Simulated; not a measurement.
All-electron atom: No89+ in [Ne] 3s2 3p1.

Method: Dirac Kohn-Sham, exchange-only PBE, spin-unpolarised, spherical densities, finite nucleus; open shells fill j = l - 1/2 first; Fermi nuclear charge, rms radius 5.9 fm (estimated from 0.836 A^(1/3) + 0.57 fm); computed with a radial shooting solver on a logarithmic mesh with Libxc functionals.

Energy parts (hartree):
total: -24990.6140
kinetic: 35375.2342
electron-nucleus: -61747.9471
Hartree: 1626.4270
exchange: -244.3280

Orbitals (lengths in bohr, moments of r in powers of bohr; <r^-3> diverges for s and p1/2; r(max) is where P^2 peaks; r(90%) holds 90 % of the orbital's charge):
[
 {"orbital": "1s1/2", "occ.": "2", "eigenvalue (hartree)": "-5841.766", "<r^-3>": "-", "r(max)": "0.006634", "r(90%)": "0.0218", "<1/r>": "149.5"},
 {"orbital": "2s1/2", "occ.": "2", "eigenvalue (hartree)": "-1400.847", "<r^-3>": "-", "r(max)": "0.04092", "r(90%)": "0.0755", "<1/r>": "39.25"},
 {"orbital": "2p1/2", "occ.": "2", "eigenvalue (hartree)": "-1373.208", "<r^-3>": "-", "r(max)": "0.02811", "r(90%)": "0.0646", "<1/r>": "39.30"},
 {"orbital": "2p3/2", "occ.": "4", "eigenvalue (hartree)": "-1128.984", "<r^-3>": "53360", "r(max)": "0.03827", "r(90%)": "0.0794", "<1/r>": "26.05"},
 {"orbital": "3s1/2", "occ.": "2", "eigenvalue (hartree)": "-565.7145", "<r^-3>": "-", "r(max)": "0.1122", "r(90%)": "0.173", "<1/r>": "15.17"},
 {"orbital": "3p1/2", "occ.": "1", "eigenvalue (hartree)": "-555.7225", "<r^-3>": "-", "r(max)": "0.1024", "r(90%)": "0.164", "<1/r>": "15.11"},
 {"orbital": "3p3/2", "occ.": "0", "eigenvalue (hartree)": "-488.0697", "<r^-3>": "16590", "r(max)": "0.1201", "r(90%)": "0.187", "<1/r>": "11.42"}
]

The highest occupied level is 3p1/2 at -15122.0 eV. The density falls to 0.001 e/bohr^3 at r = 0.37 bohr. The electron density at the nucleus is 1.437e+07 e/bohr^3. For comparison, the ionisation energy in NIST's Atomic Spectra Database is 15200 eV (theoretical). In exact Kohn-Sham theory the highest level is minus the ionisation energy, but local and semilocal functionals leave it too shallow, through self-interaction and a potential that decays too fast; potentials with the right tail come closer.

Beside tabulated values, note that spin-unpolarised runs miss the spin-polarisation part of the exchange energy of open shells.

The run behind this needed 0.05 s of wall time on one thread (processor not recorded).
